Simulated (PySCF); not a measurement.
bifluoride (F2H), SMILES F.[F-] (of its parts, which are bonded in the computed structure), charge -1, multiplicity 1.

Geometry optimised at PBE-D3(BJ)/def2-TZVPD.

Level of theory: PySCF with PBE/def2-TZVPD.

The molecule is in vacuum.

Task: Estimate the frontier levels, gap, dipole moment and polarisability. (An estimate is asked for; the answer gives what the named calculation found.)

Result: 
```yaml
highest_occupied_level: -1.03 eV
lowest_empty_level: 5.42 eV
orbital_gap: 6.46 eV
dipole_moment_about_the_centre_of_nuclear_charge: 0.00 D
mean_static_polarisability: 18.3 bohr³ (2.71 Å³)
polarisability_principal_values: 15.8, 15.8, 23.2 bohr³
```
